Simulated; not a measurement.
Reactions of `C[SiH2][Se]C#N`.

Calculated with an electronic-structure code (gas phase, PBE0-D4/def2-TZVP geometries, no zero-point term in ΔE). CCSD(T)/CBS is the MP2 limit (def2-TZVPP, def2-QZVPP) plus CCSD(T) − MP2 in def2-TZVPP, frozen cores. This one scheme is used for every species. Functionals use def2-TZVPP. def2 core potentials past Kr. For Br, Sb, Se, Sn outer-core shells are correlated without core-valence functions, which leaves a few kJ/mol of doubt a bond. Scalar relativity is left out up to krypton. Each species was taken in one conformer, which may not be the lowest.

```json
{"reaction": "`C[SiH2][Se]C#N` + `COB[SiH3]` → `C[SiH2]OB[SiH3]` + `C[Se]C#N`", "PBE-D4 (kJ/mol)": "-53", "B2PLYP (kJ/mol)": "-70", "CCSD/CBS(def2) (kJ/mol)": "-70", "r2SCAN-D4 (kJ/mol)": "-65"}
{"reaction": "`C[SiH2][Se]C#N` + `CBr` → `C[SiH2]Br` + `C[Se]C#N`", "PBE-D4 (kJ/mol)": "-42", "B2PLYP (kJ/mol)": "-49", "CCSD/CBS(def2) (kJ/mol)": "-50", "r2SCAN-D4 (kJ/mol)": "-48"}
{"reaction": "`C[SiH2][Se]C#N` + `C[NH][ZnH]` → `C[SiH2][NH][ZnH]` + `C[Se]C#N`", "PBE-D4 (kJ/mol)": "-36", "B2PLYP (kJ/mol)": "-49", "CCSD/CBS(def2) (kJ/mol)": "-50", "r2SCAN-D4 (kJ/mol)": "-46"}
{"reaction": "`C[SiH2][Se]C#N` + `C=CC(C)=O` → `C=C[Se][SiH2]C` + `CC(=O)C#N`", "PBE-D4 (kJ/mol)": "32", "B2PLYP (kJ/mol)": "36", "CCSD/CBS(def2) (kJ/mol)": "37", "r2SCAN-D4 (kJ/mol)": "35"}
{"reaction": "`C[SiH2][Se]C#N` + `[CH3][SbH][SH]` → `C[SiH2][SbH][SH]` + `C[Se]C#N`", "PBE-D4 (kJ/mol)": "48", "B2PLYP (kJ/mol)": "56", "CCSD/CBS(def2) (kJ/mol)": "58", "r2SCAN-D4 (kJ/mol)": "55"}
{"reaction": "`C[SiH2][Se]C#N` + `C[CH2][SnH]([F])[F]` → `CC[Se][SiH2]C` + `N#[C][SnH]([F])[F]`", "PBE-D4 (kJ/mol)": "21", "B2PLYP (kJ/mol)": "11", "CCSD/CBS(def2) (kJ/mol)": "5", "r2SCAN-D4 (kJ/mol)": "17"}
{"reaction": "`C[SiH2][Se]C#N` + `[CH3][SnH2][CH3]` → `C[SiH2][SnH2][CH3]` + `C[Se]C#N`", "PBE-D4 (kJ/mol)": "59", "B2PLYP (kJ/mol)": "67", "CCSD/CBS(def2) (kJ/mol)": "71", "r2SCAN-D4 (kJ/mol)": "66"}
{"reaction": "`C[SiH2][Se]C#N` + `C[Se][AlH][OH]` → `C[SiH2][Se][Se]C` + `N#[C][AlH][OH]`", "PBE-D4 (kJ/mol)": "6", "B2PLYP (kJ/mol)": "0", "CCSD/CBS(def2) (kJ/mol)": "-3", "r2SCAN-D4 (kJ/mol)": "6"}
{"reaction": "`C[SiH2][Se]C#N` + `CC(=N)C=O` → `C[SiH2][Se]C=O` + `CC(=N)C#N`", "PBE-D4 (kJ/mol)": "-25", "B2PLYP (kJ/mol)": "-14", "CCSD/CBS(def2) (kJ/mol)": "-7", "r2SCAN-D4 (kJ/mol)": "-22"}
{"reaction": "`C[SiH2][Se]C#N` + `CC=N` → `C[SiH2]C=N` + `C[Se]C#N`", "PBE-D4 (kJ/mol)": "102", "B2PLYP (kJ/mol)": "99", "CCSD/CBS(def2) (kJ/mol)": "103", "r2SCAN-D4 (kJ/mol)": "105"}
```

Question: Give the CCSD(T)/CBS values in the same order. (Best estimate.)

Answer: the program gave: -68, -48, -49, 36, 58, 6, 71, -2, -9, 102 kJ/mol.

Largest T1 diagnostic: 0.015, for `C[NH][ZnH]`.

Wall times of runs on species here (5 to 15 atoms): PBE-D4/def2-TZVPP single point (26 runs), 1.1 to 7 s each on 2 to 4 threads, plus one NVIDIA H100 GPU for 4 of the runs; r2SCAN-D4/def2-TZVPP single point (26 runs), 1.7 to 8.5 s each on 2 to 4 threads, plus one NVIDIA H100 GPU for 4 of the runs; PBE0-D4/def2-TZVP relaxation (26 runs), 6.5 to 60 s each on 2 to 4 threads, plus one NVIDIA H100 GPU for 5 of the runs; PBE0-D4/def2-TZVP vibrational analysis (20 runs), 26 s to 5.1 min each on 2 to 4 threads, plus one NVIDIA H100 GPU for 2 of the runs. They ran on various AMD EPYC, Arm Neoverse and Intel Xeon processors (where recorded). Some hosts and some GPUs were shared, and the program was a development build.
